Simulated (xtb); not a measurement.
C$_{2}$H$_{7}$AlO, charge +1, doublet, geometry from GFN2-xTB (such geometries of metal compounds can be far from the true shape) (a state made from the parent by changing its charge; the spin is typed, not shown lowest); GFN2-xTB (xtb).

Starting point, a job that works:

Input for xtb:
```
$ xtb mol.xyz --gfn 2 --chrg 1 --uhf 1 --json

# file mol.xyz
11

Al     0.12779689    -0.03052487     0.08588032
C     -1.51252269    -1.23402075    -0.00667546
H     -1.27322400    -2.04556439    -0.69582901
H     -2.36258910    -0.64733562    -0.35584040
H     -1.66268311    -1.61638550     1.00500495
C     -0.10781616     1.62104602    -1.08220245
H      0.86563295     1.80676454    -1.54062769
H     -0.38685379     2.44208149    -0.41975372
H     -0.88151238     1.42220395    -1.82421624
O      1.44302723    -0.34467359     0.96972339
H      2.21768508    -0.52970412     1.49029835
```

It converges to -12.55363 Eh.

Edit:
```diff
-$ xtb mol.xyz --gfn 2 --chrg 1 --uhf 1 --json
+$ xtb mol.xyz --gfn 2 --chrg 1 --uhf 1 --optimise --json
```

Task: What does the program do after this edit?

Result: An option is misspelt. The program ignores the option; the run is otherwise unchanged.

Edit:
```diff
-$ xtb mol.xyz --gfn 2 --chrg 1 --uhf 1 --json
+$ xtb mol.xyz --gfn 2 --chrg 1 --uhf 1 --iterations 3 --json
```

Task: What does the program do after this edit?

Result: --iterations 3 is too few SCF cycles. The run doesn't converge: `-1- scf: Self consistent charge iterator did not converge`.

Edit:
```diff
 # file mol.xyz
-11
+10
-H     -1.27322400    -2.04556439    -0.69582901
```

Task: Predict the outcome of the edited job.

Result: The line of atom 3 (H) was lost. The run ends without an error, but with the wrong result: -11.96434 Eh against -12.55363 Eh for the correct input (369.8 kcal/mol). Signs: gap 0.69 eV in place of 4.48 eV; gradient norm 0.031 Eh/bohr in place of 0.000 Eh/bohr.

Edit:
```diff
 # file mol.xyz
-11
+12
+H    -0.88151238    1.42220395   -1.82421624
```

Task: What happens when this is run?

Result: The line of atom 9 was pasted twice. The program stops before any SCF cycle: `-1- Found *very* short distance of  0.000E+00 for H9-H10`.
